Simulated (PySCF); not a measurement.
Problem. Write Cartesian coordinates for `c1c2[CH]c2ccc1` [radical] as optimised with PBE0-D3(BJ)/def2-SVP. (Doublet state.)

Solution. 
```xyz
12
C7H5 angstrom
C      1.1058    0.0258   -1.9510
C      0.5292    0.7140   -0.8828
C     -0.0152    1.4684    0.1344
C     -0.6256    0.6818    1.1522
C     -0.6623   -0.7116    1.1114
C     -0.0935   -1.4717    0.0504
C      0.4918   -0.6905   -0.9229
H      1.6370    0.0387   -2.8987
H      0.0047    2.5584    0.1816
H     -1.0864    1.1889    2.0039
H     -1.1509   -1.2413    1.9335
H     -0.1321   -2.5621    0.0358
```

Orientation and origin are arbitrary. Atoms count from 1 in this order. The C–C distances run from 1.378 Å (C2–C3, aromatic) to 1.424 Å (C3–C4, aromatic), a spread of 0.046 Å. The 6-membered ring C2–C3–C4–C5–C6–C7 has internal angles of 113.2° to 123.9° (sum 720°, against 720° for a flat polygon); it is planar, 0.00 Å rms from its mean plane, widest ring torsion 0°. C4 (carbon bonded to 2 C and H) is planar (angles 122.8°, 118.8° and 118.4°, sum 360.0°, 0.00 Å off the plane of its three neighbours). C2 (carbon bonded to 3 C) has angles 176.4°, 123.9° and 59.8°.

Bonds between heavy atoms (Å): C1–C2 1.395, C2–C3 1.378, C3–C4 1.424, C4–C5 1.395, C5–C6 1.424, C6–C7 1.379, C1–C7 1.395, C2–C7 1.405.

Level of theory: PySCF 2.14.0, PBE0-D3(BJ)/def2-SVP geometry optimisation, gas phase.

Point group: C2v (tolerance 0.08 Å). PBE0-D3(BJ)/def2-SVP frequencies: not computed here. ⟨S²⟩ = 0.762 (exact for a doublet: 0.75).

On one thread of an x86-64 server, on a shared host, this took 47 s of wall time. That covers the optimisation of the geometry.
